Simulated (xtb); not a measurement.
xtb input:

```bash
xtb mol.xyz --gfn 2 --ohess tight --chrg 1 --uhf 0
```
mol.xyz:
```
3

Al     0.03898846     0.00245662     0.02156066
Br    -0.18209692     1.77717977    -1.35636527
Br     0.16876246    -1.75205934     1.32185646
```

Predict the final energy.

-8.86228 Eh (GFN2-xTB).

It need not be the lowest isomer of its formula.
